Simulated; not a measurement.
Species: the einsteinium ion Es3+. Configuration: [Rn] 5f8 6d1 7p1 (not the ground configuration). All-electron calculation, scalar-relativistic Kohn-Sham, PBE, spin-unpolarised, spherical densities, finite nucleus; Fermi nuclear charge, rms radius 5.85 fm (estimated from 0.836 A^(1/3) + 0.57 fm). Program: a radial shooting solver on a logarithmic mesh with Libxc functionals.

Unscreened Slater integrals over Kohn-Sham orbitals (cm^-1).

F0(7p,7p): 56192
F2(7p,7p): 31342
F0(7p,6d): 65841
F2(7p,6d): 26654
G1(7p,6d): 13498
G3(7p,6d): 11044
F0(7p,5f): 72049
F2(7p,5f): 13804
G2(7p,5f): 3595.9
G4(7p,5f): 3284.1
F0(7p,6p): 69352
F2(7p,6p): 19807
G0(7p,6p): 3523.9
G2(7p,6p): 5030.2
F0(6d,6d): 93272
F2(6d,6d): 50391
F4(6d,6d): 33968
F0(6d,5f): 114280
F2(6d,5f): 37733
F4(6d,5f): 19874
G1(6d,5f): 17804
G3(6d,5f): 14514
G5(6d,5f): 11293
F0(6d,6p): 106470
F2(6d,6p): 52460
G1(6d,6p): 58202
G3(6d,6p): 36818
F0(5f,5f): 193750
F2(5f,5f): 97493
F4(5f,5f): 64134
F6(5f,5f): 47269
F0(5f,6p): 149500
F2(5f,6p): 64981
G2(5f,6p): 39135
G4(5f,6p): 29650
F0(6p,6p): 130830
F2(6p,6p): 71940

Derived for the open shells (J is the average intra-shell exchange parameter used in DFT+U). 5f: F4/F2 = 0.658, F6/F2 = 0.485, J = (286 F2 + 195 F4 + 250 F6)/6435 = 8113 cm^-1. 6d: Racah B = F2/49 - 5 F4/441 = 643.3 cm^-1, C = 35 F4/441 = 2696 cm^-1, C/B = 4.19, F4/F2 = 0.674, J = (F2 + F4)/14 = 6026 cm^-1. 7p: J = F2/5 = 6268 cm^-1.

The calculation behind this took 0.25 s (wall time) on one thread (processor not recorded).
